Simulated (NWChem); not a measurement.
```tsv
	SMILES	formula	geometry optimised at
A	F/C=C\[SiH2]Cl	C2H4ClFSi	B3LYP/6-31G* (spherical d)
B	F/C=C(/[SiH3])Cl	C2H4ClFSi	B3LYP/6-31G* (spherical d)
C	F[SiH](OC=O)F	CH2F2O2Si	PBE0/def2-SVP
D	F[Si]1(F)OCO1	CH2F2O2Si	PBE0/def2-SVP
```

Question: Rank by dipole moment, lowest first, as NWChem gives it at M06-2X/def2-TZVP. Flexible species stand in one conformer each, which need not be the lowest.

Answer: D (1.53 D), A (1.94 D), B (2.19 D), C (3.06 D)
